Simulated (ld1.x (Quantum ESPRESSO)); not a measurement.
Values are calculated unless marked as measured or tabulated.
**Hardness and transferability of assorted potentials**

Generated with ld1.x 7.5 (TM, RRKJ, ultrasoft, PAW), atompaw 4.2 or ONCVPSP 4.0.1. The cutoff is in Ry: for ld1.x and atompaw files where the sum of valence levels is converged to 10 mRy in a Bessel basis, for ONCV files where the hardest occupied wave has 1 mHa per electron of residual kinetic energy. The error is the largest all-electron minus pseudo excitation energy over each file’s own four to seven test configurations (ionisations up to +4, promotions, holes and added fractions of an electron), all of which were solved. The labels leave out finer settings (local radius, basis sizes, second energies), which also bear on the numbers. Spin-polarised tests are not counted. The rows are a selection from randomly drawn settings: files with unsolved tests, undetermined cutoffs or missed reference levels are left out.

A true bound ghost makes a file unfit for plane-wave use even where its test errors are small: the radial tests pick states by their node count and pass the ghost by.

| element | potential | cutoff (Ry) | largest error (meV) | bound ghosts |
| --- | --- | --- | --- | --- |
| Li | TM, PBE, non-relativistic, rc 3.25/4.20/3.55 (spd), local smoothed, core correction no, reference 2s1 2p0 | 6 | +4.0 | none |
| N | ultrasoft, BLYP, non-relativistic, rc 1.05/1.90 (sp), local smoothed, core correction no, reference 2s2 2p3 | 18 | +1134 | none |
| Fe | PAW, PBEsol, scalar-relativistic, rc 1.35/1.40/1.45 (spd), local smoothed, core correction yes, reference 3s2 3p6 3d6 4s1.5 4p0.5 | 60 | +7.1 | none |
| In | TM, PBE, scalar-relativistic, rc 2.20/2.45/1.00 (spd), local smoothed, core correction no, reference 4d10 5s2 5p0 | 100 | +101 | s |
| Sb | PAW, PBE, scalar-relativistic, rc 1.20/1.25/1.70 (spd), local smoothed, core correction yes, reference 4s2 4p6 4d10 5s1.75 5p3.25 | 80 | -66 | none |
| Xe | ultrasoft, LDA (PZ), fully relativistic, rc 1.80/2.05/0.85/2.20 (spdf), local smoothed, core correction yes, reference 4d10 5s2 5p6 | 180 | -323 | none |
| Hf | TM, PBE, fully relativistic, rc 3.15/3.65/2.75 (spd), local p, core correction no, reference 5d2 6s2 6p0 | 18 | +219 | none |
| Fr | TM semilocal, BP86, scalar-relativistic, rc 4.00/4.20/3.02 (spd), local p, core correction yes, reference 6d0.5 7s0.5 7p0 | 6 | -4.8 | none |

Fill in the row for W: TM semilocal, LDA (PZ), scalar-relativistic, rc 2.05/3.85/1.75 (spd), local p, core correction yes, reference 5d4 6s2 6p0.

cutoff 30 Ry, largest error -136 meV, bound ghosts: none.

Run times: 9 timed runs behind this needed 0.46 to 3.5 s of wall time each (median 2.7 s), on one thread (processor not recorded).
